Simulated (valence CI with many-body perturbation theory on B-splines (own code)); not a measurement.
Rn XVI: magnetic and hyperfine properties of the levels

Method: relativistic CI+MBPT: three valence electrons over a frozen Dirac-Fock core [Xe] 4f14, a basis of 7 s, 7 p, 8 d, 6 f, 4 g, 1 h functions for each j, with the one-electron correlation potential Σ1, the two-electron term Σ2, the three-electron term Σ3, Breit, model QED; selected CI, second order for the rest, scaled by the run's own slope (own B-spline code, finite nucleus).

No measured levels were compared; by estimate terms of the open shell hold to 2 to 4 % of their energy, and close levels can change places. Excitations out of the core, of the other parity, are not computed and may begin above about 61.6 eV (a cautious bound); beyond it only levels of the ground parity were kept, without lifetimes.

A/g_I is the dipole constant over the nuclear g factor μ/I (μ in nuclear magnetons, uniformly magnetised nucleus), B/Q the quadrupole constant per barn. Both hold the static response of the core; the bare values leave it out. Large factors of s and p1/2 electrons are usually good to 5 to 10 %; those of open d and f shells near neutrality can be off by tens of per cent, and small factors of p3/2, d and f electrons come from cancelling terms and can be off by a factor of two or in sign, in half-filled shells by more. B is blank for J = 1/2, where it vanishes, and for nearly pure S terms. Energies count from the lowest level.

Levels are named by their leading jj configuration (3d3/2^4 stands for four electrons in 3d with j = 3/2), which in mixed levels can hold well under half, so a name can repeat and another be missing. Letters in brackets count levels of one name in rising energy.

```csv
Level,E (cm⁻¹),g,A/g_I (MHz),A/g_I bare,B/Q (MHz/b),B/Q bare
(5d3/2^3) J=3/2,0,0.639,8540,7390,-4700,-4240
(5d3/2^2 5d5/2) J=5/2 [a],36004,1.049,3890,4140,-2680,-2460
(5d3/2^2 5d5/2) J=3/2,46070,1.251,2200,3280,-1540,-1380
(5d3/2^2 5d5/2) J=7/2,49497,1.085,3870,4330,903,701
(5d3/2^2 5d5/2) J=9/2,52103,1.074,4160,4610,4920,4240
(5d3/2^2 5d5/2) J=1/2,52827,1.920,-6670,-3570,,
(5d3/2^2 5d5/2) J=5/2 [b],79251,1.397,518,2090,6770,5940
(5d3/2 5d5/2^2) J=7/2 [a],86789,1.072,3320,3580,282,255
(5d3/2 5d5/2^2) J=9/2,91978,1.140,2940,3520,1800,1520
(5d3/2 5d5/2^2) J=3/2 [a],98904,1.150,3190,3880,-5200,-4630
(5d3/2 5d5/2^2) J=1/2,102570,1.414,-2420,-1330,,
(5d3/2 5d5/2^2) J=11/2,106450,1.090,3560,3980,11100,9900
(5d3/2 5d5/2^2) J=5/2 [a],108560,1.171,1350,1790,7710,6890
(5d3/2 5d5/2^2) J=5/2 [b],115520,1.104,3660,4160,-2380,-2140
(5d3/2 5d5/2^2) J=7/2 [b],119210,1.109,3540,4060,2480,2260
(5d3/2 5d5/2^2) J=3/2 [b],140150,1.062,4770,5260,4420,3950
(5d5/2^3) J=9/2,141300,1.137,2460,2930,1540,1400
(5d5/2^3) J=3/2,164590,0.959,4520,4390,3080,2770
(5d5/2^3) J=5/2,177460,1.160,2350,2920,1560,1430
(5d3/2^2 6s) J=3/2,591750,0.481,-35200,-32800,621,568
(5d3/2^2 6s) J=5/2,596890,1.024,49000,45700,445,410
(5d3/2^2 6s) J=1/2,623760,2.240,214000,200000,,
(5d3/2 5d5/2 6s) J=7/2 [a],637500,1.223,33200,31400,2150,1830
(5d3/2 5d5/2 6s) J=5/2 [a],641730,0.991,-20500,-18400,1900,1620
(5d3/2 5d5/2 6s) J=3/2 [a],653080,1.502,22700,22100,3900,3410
(5d3/2 5d5/2 6s) J=5/2 [b],653360,1.310,41600,39300,-2730,-2520
(5d3/2 5d5/2 6s) J=9/2,655260,1.225,28200,26900,9420,8340
(5d3/2 5d5/2 6s) J=3/2 [b],660180,1.167,8970,8970,-3170,-2870
(5d3/2 5d5/2 6s) J=7/2 [b],661260,0.985,-18600,-16600,10200,9060
(5d3/2 5d5/2 6s) J=1/2,664650,1.129,-67700,-62100,,
(5d5/2^2 6s) J=9/2,694550,1.218,27400,26000,8780,7840
(5d5/2^2 6s) J=7/2,701410,1.058,-21500,-19300,6680,5940
(5d5/2^2 6s) J=5/2,704150,1.358,46600,43900,-3820,-3380
(5d5/2^2 6s) J=3/2,710340,1.112,-41400,-37400,-3230,-2890
(5d5/2^2 6s) J=1/2,743010,1.967,223000,207000,,
```

Cost: the run behind this needed 93 s on one thread of Intel Xeon at 2.3 GHz. The host was shared with other jobs, which can slow a run.
